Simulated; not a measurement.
Isolated molecules relaxed with PBE0-D4/def2-TZVP; ΔE leaves out vibrations. CBS: MP2 limit from def2 TZ/QZ plus the TZ coupled-cluster correction, frozen cores. Functionals use def2-TZVPP. B3LYP here is the variant with VWN-RPA as its local correlation; programs differ in this. Elements past krypton have def2 core potentials. For Mg, Sb outer-core shells are correlated without core-valence functions, which leaves a few kJ/mol of doubt a bond. Each species was taken in one conformer, which may not be the lowest.

Consider the redistribution: `C[CH2][Mg][NH2]` + `CO[CH2][SbH2]` → `C[O][Mg][NH2]` + `CC[CH2][SbH2]`.

Is it downhill or uphill in electronic energy at CCSD(T)/CBS, and by how much? (An estimate is asked.)

The program gave: Downhill: ΔE = -198.2 kJ/mol.

What do these levels give: PBE0-D4, B3LYP-D4, ωB97X-V, B2PLYP, HF/def2-TZVPP, MP2/def2-TZVPP, CCSD(T)/def2-TZVPP, HF/def2-QZVPP, SCS-MP2/def2-QZVPP, HF/CBS(def2), MP2/CBS(def2), CCSD/CBS(def2)? (Estimate.)

The program gave: PBE0-D4 -188.1, B3LYP-D4 -189.9, ωB97X-V -192.3, B2PLYP -194.2, HF/def2-TZVPP -202.3, MP2/def2-TZVPP -204.6, CCSD(T)/def2-TZVPP -193.5, HF/def2-QZVPP -204.8, SCS-MP2/def2-QZVPP -205.5, HF/CBS(def2) -205.2, MP2/CBS(def2) -209.2, CCSD/CBS(def2) -201.2 kJ/mol.

Largest T1 diagnostic among the species: 0.013.

From PBE to PBE0 (25 % exact exchange), in def2-TZVPP and without D4, ΔE moves by −9.4 kJ/mol. The D4 term adds −3.0 kJ/mol with B3LYP and −1.7 kJ/mol with PBE0; it sums over pairs of atoms, weighted by their polarisabilities, and B3LYP, whose exchange is more repulsive, gets the larger term.

Wall-clock times of runs on species here (9 to 13 atoms): PBE0-D4/def2-TZVPP single point (4 runs), 1.9 to 4 s each; wB97X-V/def2-TZVPP single point (4 runs), 6 to 8.5 s each; PBE0-D4/def2-TZVP relaxation (4 runs), 12 to 31 s each; CCSD(T)/def2-TZVPP single point (4 runs), 92 s to 3.4 min each. They ran on 4 threads of various Arm Neoverse and Intel Xeon processors. The hosts were shared, and the program was a development build.
